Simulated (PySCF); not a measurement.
# Heavy-atom effects in SMILES [Cl][Pt-]1([Cl])([Cl])<-[CH2]=[CH2]->1, [C2H4Cl3Pt]-

Geometry (Å), atoms numbered from 1 in this order:
```xyz
10

Pt   -1.0202    0.0026    0.0102
C     0.9656   -0.0233    0.6943
C     0.9520   -0.0113   -0.7117
H     1.1503    0.9044    1.2445
H     1.1315   -0.9633    1.2296
H     1.1079   -0.9422   -1.2654
H     1.1273    0.9256   -1.2492
Cl   -0.9433    2.3421    0.0330
Cl   -3.3540    0.0264    0.0329
Cl   -0.9923   -2.3378   -0.0138
```

Total charge -1.

Level of theory for the GIAO shieldings: PBE0/pcSseg-1 (x2c-TZVPall-2c with s functions decontracted on Pt, pcSseg-1 with s functions decontracted on Cl), no solvent, Gaussian nuclear model, structure from PBE0-D3(BJ)/def2-SVP (PySCF integrals, density fitting).

Equivalent atoms are averaged.

Isotropic shieldings, spin-free X2C:
```csv
atoms,σ (ppm)
Pt1,1433
Cl8/Cl10,1005.1
Cl9,861.3
C2/C3,116.1
H4/H5/H6/H7,27.76
```

Problem. What does spin–orbit coupling add to each value?

Solution. 
| atoms | place against the nearest atom past Zn | spin change | σ, full (ppm) |
| --- | --- | --- | --- |
| Pt1 | itself | +4428 | 5861 |
| Cl8/Cl10 | bonded | -6.9 | 998.2 |
| Cl9 | bonded | +33.9 | 895.2 |
| C2/C3 | bonded | +11.3 | 127.4 |
| H4/H5/H6/H7 | 2 bonds away | -0.40 | 27.36 |

Spin change: spin–orbit X2C less spin-free X2C; at a heavy nucleus it also holds the spin-dependent field terms, which shield all compounds of the element alike (a few ppm at F already). Among H and C the largest spin change is at C2/C3 (bonded): shielded by 11.3 ppm, so its chemical shift falls against a spin-free estimate.

Problem. How much does spin–orbit coupling lower the total energy, and what happens to the HOMO–LUMO gap?

Solution. With screened-nuclear spin–orbit coupling the energy falls by 468.3 eV, nearly all of it in the cores of the heavy atoms; the gap goes from 5.10 to 4.96 eV.

Run times: of two timed runs behind this (inputs of 10 atoms), the shorter took 73 s of wall time and the longer 4.6 min, on one thread of AMD EPYC 9B45. The hosts were shared with other jobs, which can slow a run.
